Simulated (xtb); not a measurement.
xtb input (GFN-FF):

```bash
xtb mol.xyz --gfnff --opt tight --chrg 2 --uhf 0
```
mol.xyz:
```
2

Hg    -0.00000000    -0.00000000    -1.35891405
Hg     0.00000000     0.00000000     1.35891405
```

From its output:

```
    0.000000    0.000000    0.000000    0.000000    0.000000    0.000000

########################################################################
[ERROR] Program stopped due to fatal error
-2- Global environment terminated
-1- ANC generation failed, not enough modes!
########################################################################
```

The program stopped with an error and gave no optimised geometry. Under GFN-FF the two atoms of Hg₂²⁺ drifted apart, and the energy was still falling at cycle 92. The model Hessian rebuilt at that point had only zero eigenvalues, so no mode was left from which to generate the optimiser's approximate normal coordinates (ANC).
